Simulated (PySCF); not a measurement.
Two species compared at the same levels of theory.

First species: butane, C4H10.
Numbering: `[CH3:1][CH2:2][CH2:3][CH3:4]` (hydrogens: H5, H6, H7 on C1; H8, H9 on C2; H10, H11 on C3; H12, H13, H14 on C4)

Second species: C5H9NS.
Cartesian coordinates in Å at the PBE0-D3(BJ)/def2-SVP level; atoms count from 1:
```
atom  x, y, z in Å
C1    -1.9217    0.6044   -0.0647
C2    -1.8384   -0.8998   -0.2387
S3    -0.2694   -1.5398   -0.8936
C4     0.8795   -1.1430    0.4519
C5     1.6607    0.1536    0.2174
C6     2.5739    0.4488    1.3163
N7     3.2799    0.6570    2.2094
H8    -2.9366    0.9000    0.2450
H9    -1.6814    1.1249   -1.0038
H10   -1.2308    0.9632    0.7136
H11   -2.5790   -1.2474   -0.9765
H12   -2.0636   -1.4262    0.7035
H13    0.3216   -1.0997    1.4000
H14    1.5791   -1.9880    0.5334
H15    0.9736    1.0041    0.0923
H16    2.2394    0.0801   -0.7168
```

Levels: CAM-B3LYP/def2-SVPD for dipole moment, HOMO energy, LUMO energy, HOMO–LUMO gap, static isotropic polarisability and electronic spatial extent ⟨r²⟩ about the centre of nuclear charge; TDDFT CAM-B3LYP/def2-SVPD for lowest singlet excitation; PBE0-D3(BJ)/def2-SVP for rotational constant A and rotational constant C. Geometries: PBE0-D3(BJ)/def2-SVP. All species are isolated and taken at one optimised geometry, non-relativistic unless stated. Electronic properties by PySCF.

Dipoles, sizes and rotational constants follow the conformer. The torsions of the flexible species, by atom-mapped SMILES:
- `[CH3:1][CH2:2][CH2:3][CH3:4]`: C1–C2–C3–C4 180°
- `[CH3:1][CH2:2][S:3][CH2:4][CH2:5][C:6]#[N:7]`: C1–C2–S3–C4 66°, C2–S3–C4–C5 -98°, S3–C4–C5–C6 180°

| property | column X | column Y |
| --- | --- | --- |
| dipole moment | 0.00 D | 3.77 D |
| HOMO energy | -10.39 eV | -8.23 eV |
| LUMO energy | 1.50 eV | 0.85 eV |
| HOMO–LUMO gap | 11.89 eV | 9.08 eV |
| lowest singlet excitation | 8.75 eV | 5.58 eV |
| static isotropic polarisability | 52.4 au | 85.8 au |
| electronic spatial extent ⟨r²⟩ about the centre of nuclear charge | 426 bohr² | 1291 bohr² |
| rotational constant A | 23.487 GHz | 4.161 GHz |
| rotational constant C | 3.416 GHz | 0.881 GHz |

Which column belongs to which species?

Column X is the first species and column Y the second. The first has 14 atoms and 34 electrons, the second 16 and 62.

How does each property change from the first species to the second?

dipole moment +3.77 D; HOMO energy +2.16 eV; LUMO energy -0.65 eV; HOMO–LUMO gap -2.81 eV; lowest singlet excitation -3.17 eV; static isotropic polarisability +33.4 au; electronic spatial extent ⟨r²⟩ about the centre of nuclear charge +865 bohr²; rotational constant A -19.326 GHz; rotational constant C -2.535 GHz.

On the first: The 10 singlets span 8.75 to 10.01 eV, and their oscillator strengths add up to 0.39. Point group C2h forbids a permanent dipole, so the rigid molecule has no electric-dipole pure rotational spectrum.

On the second: S1 lies 3.50 eV below the HOMO–LUMO gap; its leading configuration is HOMO→LUMO, weight 0.53. The polarisability is 12.72 Å³ as a volume (1 au = 0.148185 Å³), or 1.38 au for each of the 62 electrons.

Wall-clock times with 14 to 16 atoms in the input: PBE0-D3(BJ)/def2-SVP geometry optimisation (2 runs), 12 to 53 s each; TDDFT CAM-B3LYP/def2-SVPD (2 runs), 45 to 63 s each. They ran on one thread of Arm Neoverse V1 (where recorded). This isn't a like-for-like benchmark. Some hosts were shared with other jobs, which can slow a run.
